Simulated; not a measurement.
`[CH3][GeH]([Cl])[Cl]` + H₂S → `[CH3][GeH]([SH])[Cl]` + HCl at 298.15 K and 1 bar (ligand exchange at a Ge–Cl bond).

Gas-phase electronic energies from the program, PBE0-D4/def2-TZVP geometries. CCSD(T)/CBS adds triple-zeta CCSD(T) − MP2 to the extrapolated MP2 energy (def2 sets, frozen cores). This one scheme is used for every species. For Ge outer-core shells are correlated without core-valence functions, which leaves a few kJ/mol of doubt a bond. Scalar relativity is left out up to krypton. Each species was taken in one conformer, which may not be the lowest.

| species | CCSD(T)/CBS energy (Eh) | H − E (kJ/mol) | S (J/(mol·K)) |
| --- | --- | --- | --- |
| `[CH3][GeH]([Cl])[Cl]` | -3036.22487 | 144.5 | 346.1 |
| H₂S | -398.97279 | 49.9 | 205.7 |
| `[CH3][GeH]([SH])[Cl]` | -2974.80654 | 167.7 | 358.5 |
| HCl | -460.38127 | 26.6 | 186.8 |

H − E and S are ideal-gas, rigid-rotor, harmonic terms from PBE0-D4/def2-TZVP, for one conformer and one mirror image of each species. 1 Eh = 2625.50 kJ/mol, R = 8.31446 J/(mol·K).

Question: By hand: ΔE, ΔH, ΔS and ΔG.

Answer: ΔE = (-2974.80654) + (-460.38127) − (-3036.22487) − (-398.97279) = 0.00985 Eh = 25.9 kJ/mol. Δ(H − E) = 167.7 + 26.6 − 144.5 − 49.9 = -0.1, so ΔH = 25.8 kJ/mol. ΔS = 358.5 + 186.8 − 346.1 − 205.7 = -6.5 J/(mol·K). ΔG = 25.8 − 298.15 × (-6.5)/1000 = 27.7 kJ/mol.

Question: By hand: the equilibrium constant, and the temperature at which ΔG would vanish if ΔH and ΔS stayed fixed.

Answer: log₁₀ K = −ΔG/(RT ln 10) = -4.9. ΔH and −TΔS have one sign here, so there is no such temperature.

The number of gas molecules stays the same, so ΔS is small and ΔH decides. A doubt of 5 kJ/mol in ΔE shifts log₁₀ K by 0.9 here. Other conformers and mirror images would add mixing entropy, several J/(mol·K) or more a flexible species. These are equilibria of isolated gas molecules and say nothing of rates. Largest T1 diagnostic: 0.010 (customary marks: 0.02 for closed shells, 0.045 for open ones).

ΔS is within the doubt of such terms, so its sign, and with it that verdict, could turn.

Wall-clock times of runs on species here (2 to 9 atoms): PBE0-D4/def2-TZVP relaxation (4 runs), 0.6 to 9 s each on 2 to 4 threads, plus one NVIDIA H100 GPU for one of the runs; PBE0-D4/def2-TZVP vibrational analysis (4 runs), 1.5 to 40 s each on 2 to 4 threads, plus one NVIDIA H100 GPU for one of the runs. They ran on AMD EPYC 7R13 or AMD EPYC 9R45 (where recorded). Some hosts and some GPUs were shared, and the program was a development build.
